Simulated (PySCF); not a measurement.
NMR data simulated for an unnamed compound:

1H NMR (500 MHz, computed): δ 5.08 (s, 4H), 5.05 (s, 2H), 1.28 (s, 9H), 0.74 (br s, 2H).

13C{1H} NMR (computed): δ 52.4 (C), 32.6 (CH3).

Rapidly exchanging positions averaged, single conformer, gas phase, relativity neglected. CAM-B3LYP/pcSseg-1 with gauge-including orbitals; geometry: PBE0-D3(BJ)/def2-SVP; PySCF.

Referencing at the same level of theory: TMS for 1H, 13C.

Which of these does the molecule contain: a benzene ring, an NH or NH2 group, an aldehyde, an N-methyl group, a tert-butyl group, a Si–H bond?

Results:


- A benzene ring: no.
- An NH or NH2 group: yes (δH 0.74 (br s)).
- An aldehyde: no.
- An N-methyl group: no.
- A tert-butyl group: yes (δC 32.6, 52.4; δH 1.28 (s)).
- A Si–H bond: yes (δH 5.08 (s)).

The data belong to `CC(C)(C)N1[SiH2]N[SiH2]N[SiH2]1`, C4H17N3Si3; they needn't prove each group on their own.

Carbon signals by region: 1 at 50–100 ppm, 1 below 50 ppm.

OH and NH positions are those of a molecule without intermolecular hydrogen bonds; in solution they move with solvent, concentration and temperature, and exchange usually removes their couplings. Shifts are as computed, not scaled to solution data. Of 1211 compounds with measured shifts, 218 miss one by over three times the rms of a fit or turn the order of signals round; such compounds aren't used in these exercises. Multiplicities follow the n + 1 count of equivalent neighbours, as no J values were calculated; m marks all less simple cases, F and P coupling included.

The CAM-B3LYP/pcSseg-1 NMR shielding run behind this (27 atoms in its input) took 5.3 min of wall time on one thread of Intel Xeon at 2.5 GHz, with a peak memory of 1.8 GiB. The host was shared with other jobs, which can slow a run.
